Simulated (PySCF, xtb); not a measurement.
B(Me)2(SiH3) (C2H9BSi), SMILES CB(C)[SiH3].

GFN2-xTB (xtb) at its own geometry gives an orbital gap of 3.03 eV and a dipole moment of 1.84 D.

Coordinates come from a PBE0-D3(BJ)/def2-SVP optimisation. This is a generated structure with no PubChem entry under its InChIKey; it may be hypothetical.

Q: What does ωB97X/def2-TZVP (PySCF) give? (The exact figures need the calculation; the answer reports its results.)

A: gap 10.86 eV (levels -9.95 and 0.91 eV), dipole 1.38 D.
